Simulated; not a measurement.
The same group exchange along the group F, Cl, Br.

Gas-phase electronic energies from the program, PBE0-D4/def2-TZVP geometries. CCSD(T)/CBS is the MP2 limit (def2-TZVPP, def2-QZVPP) plus CCSD(T) − MP2 in def2-TZVPP, frozen cores. This one scheme is used for every species. Functionals use def2-TZVPP. def2 core potentials past Kr. For Br, Cd outer-core shells are correlated without core-valence functions, which leaves a few kJ/mol of doubt a bond. Scalar relativity is left out up to krypton. One conformer a species, not always the lowest.

```tsv
reaction	RPA@PBE/def2-TZVPP (kJ/mol)	CCSD/CBS(def2) (kJ/mol)
`[NH2][Cd][F]` + `CC` → `C[CH2][Cd][NH2]` + H–F	66	75
`[NH2][Cd][Cl]` + `CC` → `C[CH2][Cd][NH2]` + HCl	140	163
`[NH2][Cd][Br]` + `CC` → `C[CH2][Cd][NH2]` + HBr	161	187
```

**Question.** Give the CCSD(T)/CBS values in the same order. (An estimate is asked.)

**Answer.** Computed: 70, 157, 181 kJ/mol.

Largest T1 diagnostic: 0.016, for `[NH2][Cd][F]`.

Wall times of runs on species here: PBE0-D4/def2-TZVP vibrational analysis (8 runs), 1.2 s to 2.1 min each. They ran on 2 to 4 threads of various AMD EPYC, Arm Neoverse and Intel Xeon processors (where recorded). Some shared hosts; development build.
